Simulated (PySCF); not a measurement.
# What PySCF settings do for Fr⁺

Base input, run as `OMP_NUM_THREADS=1 python input.py` with PySCF 2.14:

```python
from pyscf import gto, dft

mol = gto.M(
    atom='Fr 0 0 0',
    basis='ano-rcc-vdzp',
    charge=1,
    spin=0,
    verbose=4,
)
mf = dft.RKS(mol, xc='pbesol')
mf = mf.sfx2c1e()
mf.kernel()
mf.dip_moment()
print('orbital energies (hartree):', mf.mo_energy[..., max(0, mol.nelec[1]-3):mol.nelec[0]+3].round(4))
```

Base result: E(SCF) = -24262.665410 Eh, 5 cycles. 

Run time: 24 s on 1 thread of Intel Xeon 6975P-C (shared host), peak memory 0.22 GiB.

Each row names what differs from the base; energies in brackets are changes from the base.

| change | result | wall time (s) |
| --- | --- | --- |
| second-order solver: off → on | E(SCF) = -24262.665410 Eh (+0.0000 eV), 2 cycles | 31 |
| functional: pbesol → m06l | E(SCF) = -24268.186938 Eh, 7 cycles | 26 |
| charge: 1 → 2; spin (2S): 0 → 1; SCF type: RKS → UKS | not converged: SCF after 50 cycles | 32 |
